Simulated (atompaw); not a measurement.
I: PAW (atompaw) pseudisation with PBE, scalar-relativistic reference atom.

atompaw 4.2.0.5 input, output lines left out:

```
I 53
GGA-PBE scalarrelativistic loggrid 1500 logderivrange -3 5 201
5 5 4 0 0 0
5 1 5
0 0 0
c
c
c
c
v
c
c
c
v
c
c
2
1.65 1.35 1.55 1.20
y
1.2
n
y
0.45
n
y
0.5
y
1.5
n
custom rrkj gramschmidtortho besselshape
3 -0.5 ultrasoft
1.50
1.65
1.65
1.65
1.60
1.60
```

All-electron outer shells of the reference configuration (PBE, scalar-relativistic, ld1.x):

```
shell  level (eV)  outermost node (bohr)  outermost maximum (bohr)
   4p     -127.57                   0.37                      0.72
   4d      -50.28                   0.35                      0.78
   5s      -17.41                   0.88                      1.70
   5p       -7.09                   0.96                      2.02
```

(1) Is a potential produced?

Answers

(1) No. atompaw 4.2.0.5 stopped with "atompaw: The overlap operator has at least one negative eigenvalue!": the overlap operator built from these waves and projectors is not positive definite.

Cost: the atompaw run behind this lasted 2.4 s of wall time on one thread (processor not recorded). The command was `atompaw < I.input > I.log`.
